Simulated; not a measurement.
`[AlH2][O][GaH][SiH3]` + `C=CN[SiH2]Cl` → `C=CN([SiH3])[SiH2]Cl` + `[AlH2][O][GaH2]`  (cleavage of the Si–Ga bond)

Gas-phase electronic energies from the program, PBE0-D4/def2-TZVP geometries. CCSD(T)/CBS adds triple-zeta CCSD(T) − MP2 to the extrapolated MP2 energy (def2 sets, frozen cores). Functionals use def2-TZVPP. B3LYP here is the variant with VWN-RPA as its local correlation; programs differ in this. For Ga outer-core shells are correlated without core-valence functions, which leaves a few kJ/mol of doubt a bond. Scalar relativity is left out up to krypton. One conformer a species, not always the lowest.

Task: Is it downhill or uphill in electronic energy at CCSD(T)/CBS, and by how much? (Best estimate.)

Result: Computed: Downhill: ΔE = -17.8 kJ/mol.

Task: What do these levels give: PBE-D4, r2SCAN-D4, PBE0-D4, B3LYP-D4, ωB97X-V, ωB97M-V, PBE, B3LYP, MP2/def2-TZVPP, SCS-MP2/def2-TZVPP, CCSD/def2-TZVPP, HF/def2-QZVPP? (An estimate is asked.)

Result: Computed: PBE-D4 2.2, r2SCAN-D4 -9.3, PBE0-D4 -4.5, B3LYP-D4 -12.2, ωB97X-V -16.7, ωB97M-V -20.4, PBE 10.3, B3LYP 1.1, MP2/def2-TZVPP -28.4, SCS-MP2/def2-TZVPP -26.7, CCSD/def2-TZVPP -17.6, HF/def2-QZVPP -17.3 kJ/mol.

Largest T1 diagnostic among the species: 0.015.

The D4 term adds −13.3 kJ/mol with B3LYP and −6.9 kJ/mol with PBE0; it sums over pairs of atoms, weighted by their polarisabilities, and B3LYP, whose exchange is more repulsive, gets the larger term. From PBE to PBE0 (25 % exact exchange), in def2-TZVPP and without D4, ΔE moves by −7.9 kJ/mol.

Wall times of runs on species here (7 to 14 atoms): PBE-D4/def2-TZVPP single point (4 runs), 1.9 to 3.6 s each on 2 to 4 threads, plus one NVIDIA H100 GPU for one of the runs; PBE0-D4/def2-TZVP vibrational analysis (3 runs), 65 to 95 s each on 2 to 4 threads. They ran on various AMD EPYC, Arm Neoverse and Intel Xeon processors (where recorded). Some hosts and some GPUs were shared, so the times are rough. The program was a development build.
